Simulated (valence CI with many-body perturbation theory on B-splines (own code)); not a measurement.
The numbers below are computed, except where a source is named.
**Sg67+: what the settings do**

Method: relativistic CI+MBPT: three valence electrons over a frozen Dirac-Fock core [Kr], radial functions for each j: 6 s, 6 p, 5 d, 5 f, 1 g, with the one-electron correlation potential Σ1 (screened to all orders), the two-electron term Σ2, the three-electron term Σ3, Breit, model QED; selected single and double excitations, second order for the rest, scaled by the run's own slope (own B-spline code, finite nucleus).

The last digits are not significant, and no measured levels were compared; by estimate large intervals hold to a few tenths of a per cent, small ones and those within an open d or f shell to about a per cent. The list stops below the first excitations out of the core. Only levels of the ground parity were solved; by the run's estimate the other parity begins above the list, which can be wrong where configurations are misplaced.

The reference run has the lowest level (4d3/2^3) J=3/2 and an ionisation energy of 4844.62 eV. Its largest variational space holds 2176 state functions.

Levels are named by their leading jj configuration (3d3/2^4 stands for four electrons in 3d with j = 3/2), which in mixed levels can hold well under half, so a name can repeat and another be missing. Letters in brackets count levels of one name in rising energy.

Changed runs:
A. size limit of the variational space 10000 → 6000; Breit term on → off; QED terms on → off
B. Breit term on → off
C. QED terms on → off
D. scale of Σ1 1 → 3 (bad on purpose)

Excitation energies of the reference run in cm⁻¹, and shifts in cm⁻¹:

```tsv
Level	Reference	A	B	C	D
(4d3/2^2 4d5/2) J=5/2 [a]	933680	+13189	+15324	-2120	+4179
(4d3/2^2 4d5/2) J=3/2	961362	+12315	+14444	-2115	+4179
(4d3/2^2 4d5/2) J=9/2	987443	+17492	+19625	-2119	+4189
(4d3/2^2 4d5/2) J=7/2	991283	+16011	+18150	-2124	+4194
(4d3/2^2 4d5/2) J=1/2	991380	+12880	+15011	-2117	+4180
(4d3/2^2 4d5/2) J=5/2 [b]	1119980	+12606	+14752	-2132	+4211
Ionisation energy (eV)	4844.62	+5.05	+5.33	-0.29	+6.59
```

Timing: 5 timed runs behind this took 30 to 33 s of wall time each (median 32 s), on one thread of Intel Xeon Platinum 8488C (Sapphire Rapids). The hosts were shared with other jobs, which can slow a run.
